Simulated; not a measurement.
Nudged elastic band run: CH7NSi2

Input:

```yaml
crystal:
  periodic: [false, false, false]
  atoms:
    - { symbol: C, position_ang: [-0.746223, 2.175393, 0.39924] }
    - { symbol: "N", position_ang: [-1.04714, 0.995202, 0.025832] }
    - { symbol: Si, position_ang: [-0.366256, -0.496411, 0.696844] }
    - { symbol: Si, position_ang: [0.90765, -1.476073, -1.022474] }
    - { symbol: H, position_ang: [-0.030302, 2.425582, 1.226498] }
    - { symbol: H, position_ang: [-1.207593, 3.057276, -0.105068] }
    - { symbol: H, position_ang: [-1.515722, -1.392976, 1.063396] }
    - { symbol: H, position_ang: [0.491786, -0.273373, 1.929049] }
    - { symbol: H, position_ang: [0.050998, -1.731611, -2.232379] }
    - { symbol: H, position_ang: [2.036696, -0.557144, -1.408452] }
    - { symbol: H, position_ang: [1.491505, -2.782865, -0.551986] }
magnetization:
  spin_polarized: true
basis:
  gaussian: { orbitals: def2-SVP }
hamiltonian:
  xc: pbe
  dispersion: d4
neb:
  order_check: false
  images: 7
  f_tol: 0.05
  max_iterations: 60
  final_atoms:
    - { symbol: C, position_ang: [-0.9038466, 1.93472594, 0.57069763] }
    - { symbol: "N", position_ang: [-0.8810699, 0.65233102, 0.30229301] }
    - { symbol: Si, position_ang: [-0.11010913, -0.8250958, 1.14681784] }
    - { symbol: Si, position_ang: [0.92875867, -1.60936362, -0.84073504] }
    - { symbol: H, position_ang: [-0.21475765, 2.32836295, 1.33419698] }
    - { symbol: H, position_ang: [-1.61412491, 2.60916906, 0.06728072] }
    - { symbol: H, position_ang: [-1.54938141, 0.37072481, -0.43188981] }
    - { symbol: H, position_ang: [1.01266107, -0.0354399, 1.82631024] }
    - { symbol: H, position_ang: [-0.14978256, -1.84023124, -1.87833552] }
    - { symbol: H, position_ang: [1.95455237, -0.70194818, -1.48329971] }
    - { symbol: H, position_ang: [1.59249905, -2.94023505, -0.59283634] }
  initial_path:
    images:
      - { positions_ang: [[-0.746223, 2.175393, 0.39924], [-1.04714, 0.995202, 0.025832], [-0.366256, -0.496411, 0.696844], [0.90765, -1.476073, -1.022474], [-0.030302, 2.425582, 1.226498], [-1.207593, 3.057276, -0.105068], [-1.515722, -1.392976, 1.063396], [0.491786, -0.273373, 1.929049], [0.050998, -1.731611, -2.232379], [2.036696, -0.557144, -1.408452], [1.491505, -2.782865, -0.551986]] }
      - { positions_ang: [[-0.81170534, 2.13469455, 0.48288868], [-0.92830966, 1.04681127, -0.00761152], [-0.27559421, -0.44376441, 0.66511789], [0.92352856, -1.5417789, -1.01459771], [-0.30502311, 2.29371607, 1.37069609], [-1.26970228, 3.04958348, 0.00726257], [-1.42424198, -1.03998188, 0.79517779], [0.64158054, -0.17716609, 1.84054679], [0.00889311, -1.83583347, -2.15831207], [2.04319304, -0.70846579, -1.4770781], [1.46278032, -2.83481484, -0.48359041]] }
      - { positions_ang: [[-0.87718767, 2.0939961, 0.56653736], [-0.80947932, 1.09842055, -0.04105504], [-0.18493241, -0.39111781, 0.63339178], [0.93940712, -1.6074848, -1.00672142], [-0.57974421, 2.16185014, 1.51489417], [-1.33181157, 3.04189096, 0.11959314], [-1.33276196, -0.68698776, 0.52695957], [0.79137509, -0.08095917, 1.75204458], [-0.03321179, -1.94005594, -2.08424515], [2.04969009, -0.85978758, -1.54570419], [1.43405564, -2.88676468, -0.41519481]] }
      - { positions_ang: [[-0.94267001, 2.05329765, 0.65018605], [-0.69064898, 1.15002982, -0.07449856], [-0.09427062, -0.33847122, 0.60166568], [0.95528568, -1.67319071, -0.99884513], [-0.85446532, 2.0299842, 1.65909226], [-1.39392085, 3.03419844, 0.2319237], [-1.24128195, -0.33399363, 0.25874136], [0.94116963, 0.01524774, 1.66354237], [-0.07531668, -2.04427841, -2.01017822], [2.05618713, -1.01110937, -1.61433029], [1.40533096, -2.93871452, -0.34679922]] }
      - { positions_ang: [[-1.00815235, 2.0125992, 0.73383473], [-0.57181864, 1.2016391, -0.10794208], [-0.00360882, -0.28582463, 0.56993957], [0.97116424, -1.73889661, -0.99096884], [-1.12918642, 1.89811827, 1.80329035], [-1.45603014, 3.02650592, 0.34425427], [-1.14980193, 0.01900049, -0.00947685], [1.09096418, 0.11145465, 1.57504016], [-0.11742158, -2.14850088, -1.93611129], [2.06268417, -1.16243116, -1.68295638], [1.37660628, -2.99066436, -0.27840362]] }
      - { positions_ang: [[-0.98207591, 1.99313089, 0.69305045], [-0.64913146, 1.06431208, -0.00538331], [-0.0302339, -0.42064242, 0.71415913], [0.96056285, -1.70651336, -0.95341039], [-0.90057923, 2.00567944, 1.68601701], [-1.49555383, 2.9221717, 0.27501088], [-1.2496968, 0.10693157, -0.11508009], [1.0713884, 0.07473101, 1.63785768], [-0.12551182, -2.07143347, -1.92166735], [2.03565122, -1.04731041, -1.63304221], [1.43057947, -2.97805703, -0.3570118]] }
      - { positions_ang: [[-0.95599947, 1.97366257, 0.65226618], [-0.72644427, 0.92698506, 0.09717546], [-0.05685898, -0.55546021, 0.8583787], [0.94996146, -1.67413011, -0.91585194], [-0.67197204, 2.11324061, 1.56874366], [-1.53507752, 2.81783749, 0.2057675], [-1.34959167, 0.19486265, -0.22068333], [1.05181263, 0.03800737, 1.7006752], [-0.13360207, -1.99436606, -1.90722341], [2.00861827, -0.93218967, -1.58312804], [1.48455267, -2.9654497, -0.43561998]] }
      - { positions_ang: [[-0.92992303, 1.95419426, 0.6114819], [-0.80375709, 0.78965804, 0.19973424], [-0.08348405, -0.690278, 1.00259827], [0.93936006, -1.64174686, -0.87829349], [-0.44336484, 2.22080178, 1.45147032], [-1.57460122, 2.71350327, 0.13652411], [-1.44948654, 0.28279373, -0.32628657], [1.03223685, 0.00128374, 1.76349272], [-0.14169231, -1.91729865, -1.89277946], [1.98158532, -0.81706892, -1.53321387], [1.53852586, -2.95284238, -0.51422816]] }
      - { positions_ang: [[-0.9038466, 1.93472594, 0.57069763], [-0.8810699, 0.65233102, 0.30229301], [-0.11010913, -0.8250958, 1.14681784], [0.92875867, -1.60936362, -0.84073504], [-0.21475765, 2.32836295, 1.33419698], [-1.61412491, 2.60916906, 0.06728072], [-1.54938141, 0.37072481, -0.43188981], [1.01266107, -0.0354399, 1.82631024], [-0.14978256, -1.84023124, -1.87833552], [1.95455237, -0.70194818, -1.48329971], [1.59249905, -2.94023505, -0.59283634]] }
```

Launched with:

```bash
$ dft run input.yaml --threads 2 --pin off --max-ram 3072MiB --backend cpu --events-out ev --progress --plain --runs-dir out
```

Output, in part (warnings, iteration lines, the closing report on the highest movable image, with atoms numbered from 0):

```
NEB end point (image 0): max|allowed force component| = 3.032e-3 eV/Å (the criterion of neb.relax_end_points is 1.000e-2)
NEB end point (image 8): max|allowed force component| = 1.367e-2 eV/Å (the criterion of neb.relax_end_points is 1.000e-2)
NEB iter   1: max|band force component| = 1.096e1 eV/Å  barrier→ = 4.0917 eV  barrier← = 3.4726 eV  Δτ_max = 0.1984 Å  (373 SCF iters)
NEB iter   2: max|band force component| = 4.007e0 eV/Å  barrier→ = 2.9879 eV  barrier← = 2.3689 eV  Δτ_max = 0.2000 Å  (247 SCF iters)
NEB iter   3: max|band force component| = 1.755e0 eV/Å  barrier→ = 2.4670 eV  barrier← = 1.8479 eV  Δτ_max = 0.2000 Å  (243 SCF iters)
NEB iter   4: max|band force component| = 2.205e0 eV/Å  barrier→ = 2.3798 eV  barrier← = 1.7607 eV  Δτ_max = 0.1006 Å  (238 SCF iters)
NEB iter   5: max|band force component| = 9.180e-1 eV/Å  barrier→ = 2.3561 eV  barrier← = 1.7370 eV  Δτ_max = 0.2000 Å  (227 SCF iters)
NEB iter   6: max|band force component| = 8.742e-1 eV/Å  barrier→ = 2.1639 eV  barrier← = 1.5449 eV  Δτ_max = 0.2000 Å  (227 SCF iters)
NEB iter   7: max|band force component| = 9.355e-1 eV/Å  barrier→ = 1.9639 eV  barrier← = 1.3449 eV  Δτ_max = 0.1005 Å  (232 SCF iters)
NEB iter   8: max|band force component| = 5.568e-1 eV/Å  barrier→ = 1.8385 eV  barrier← = 1.2194 eV  Δτ_max = 0.1003 Å  (224 SCF iters)
NEB iter   9: max|band force component| = 6.677e-1 eV/Å  barrier→ = 1.8188 eV  barrier← = 1.1997 eV  Δτ_max = 0.1969 Å  (227 SCF iters)
NEB iter  10: max|band force component| = 6.263e-1 eV/Å  barrier→ = 2.1512 eV  barrier← = 1.5321 eV  CI = image 5  Δτ_max = 0.1164 Å  (235 SCF iters)
NEB iter  11: max|band force component| = 6.735e-1 eV/Å  barrier→ = 2.1508 eV  barrier← = 1.5318 eV  CI = image 5  Δτ_max = 0.0580 Å  (231 SCF iters)
NEB iter  12: max|band force component| = 3.207e-1 eV/Å  barrier→ = 2.1529 eV  barrier← = 1.5339 eV  CI = image 5  Δτ_max = 0.0995 Å  (235 SCF iters)
NEB iter  13: max|band force component| = 4.137e-1 eV/Å  barrier→ = 2.1505 eV  barrier← = 1.5315 eV  CI = image 5  Δτ_max = 0.0496 Å  (229 SCF iters)
NEB iter  14: max|band force component| = 2.203e-1 eV/Å  barrier→ = 2.1500 eV  barrier← = 1.5310 eV  CI = image 5  Δτ_max = 0.0498 Å  (235 SCF iters)
NEB iter  15: max|band force component| = 3.171e-2 eV/Å  barrier→ = 2.1497 eV  barrier← = 1.5306 eV  CI = image 5  Δτ_max = 0.0000 Å  (504 SCF iters)
Total energy: -18375.02604460 eV, -675.2697520989 hartree
Atom 0 at    -0.947044     2.126008     0.508715 Å, force    -0.003195    -0.017221    -0.008702 eV/Å
Atom 1 at    -0.699567     0.893487     0.200795 Å, force     0.017664    -0.002555     0.005388 eV/Å
Atom 2 at    -0.003623    -0.603877     0.886019 Å, force    -0.020178     0.017795    -0.013622 eV/Å
Atom 3 at     0.952293    -1.625145    -0.997102 Å, force     0.000710     0.002110     0.009461 eV/Å
Atom 4 at    -0.418557     2.648030     1.335671 Å, force     0.000045    -0.004827     0.001118 eV/Å
Atom 5 at    -1.712611     2.699681    -0.049837 Å, force    -0.004848    -0.002070     0.003098 eV/Å
Atom 6 at    -1.539070    -0.164226     0.333953 Å, force     0.003745     0.008296     0.002893 eV/Å
Atom 7 at     0.973534    -0.427128     2.046816 Å, force     0.005374     0.000086     0.002666 eV/Å
Atom 8 at    -0.093063    -1.738326    -2.073370 Å, force    -0.002859     0.003980     0.003004 eV/Å
Atom 9 at     2.129895    -0.858082    -1.544186 Å, force     0.001975    -0.002680    -0.000416 eV/Å
Atom 10 at     1.423212    -3.007423    -0.626974 Å, force     0.001569    -0.002914    -0.004887 eV/Å
Dipole moment:    -0.076526     0.205113     0.111955 e Å
```

The forces met the threshold. A vibrational analysis at the climbing image gives one clearly imaginary mode, 1386i cm⁻¹: a first-order saddle point. The orbitals stay closed-shell, which can raise the energy where a bond breaks towards radicals; this wasn't checked here.

Final band (atoms are numbered from 1 in the order of the input):

```
image  path coordinate (Å)  energy (kJ/mol)  Si3–H7 (Å)  N2–H7 (Å)
    0                 0.00              0.0        1.50       2.65
    1                 0.49              1.1        1.50       2.62
    2                 0.98              7.8        1.50       2.52
    3                 1.46             36.8        1.50       2.26
    4                 1.95            122.7        1.54       1.84
    5                 2.44            207.4        1.69       1.36
    6                 2.95            124.7        2.03       1.06
    7                 3.46             67.0        2.33       1.03
    8                 3.96             59.7        2.45       1.03
```

Run time: 4.1 min on 2 threads of Arm Neoverse V2, with other jobs on the host, peak memory 0.16 GiB.
